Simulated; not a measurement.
Reactions of CH4FNO2 (`NC(O)(O)F`).

Isolated molecules relaxed with PBE0-D4/def2-TZVP; ΔE leaves out vibrations. CBS: MP2 limit from def2 TZ/QZ plus the TZ coupled-cluster correction, frozen cores. This one scheme is used for every species. Functionals use def2-TZVPP. B3LYP here is the variant with VWN-RPA as its local correlation; programs differ in this. Each species was taken in one conformer, which may not be the lowest.

| reaction | ωB97X-V (kcal/mol) | B3LYP-D4 (kcal/mol) | HF/CBS(def2) (kcal/mol) | CCSD(T)/CBS(def2) (kcal/mol) |
| --- | --- | --- | --- | --- |
| `NC(O)(O)F` + `O[SiH3]` → `OC(O)(F)O[SiH3]` + NH₃ | 1.1 | 1.1 | 0.9 | 1.4 |
| `NC(O)(O)F` + `C=N` → `C=NC(N)(O)F` + H₂O | 1.5 | 0.6 | 4.4 | -0.7 |
| `NC(O)(O)F` + HCl → `OC(O)(F)Cl` + NH₃ | 11.8 | 10.8 | 14.5 | 11.3 |
| `NC(O)(O)F` + CH₃OH → `COC(N)(O)F` + H₂O | -2.2 | -2.2 | -0.4 | -3.3 |

Largest T1 diagnostic: 0.012, for `C=NC(N)(O)F`.

Wall times of runs on species here: PBE0-D4/def2-TZVP vibrational analysis (9 runs), 0.8 s to 3.2 min each. They ran on 2 to 4 threads of various AMD EPYC and Arm Neoverse processors (where recorded). Some shared hosts; development build.
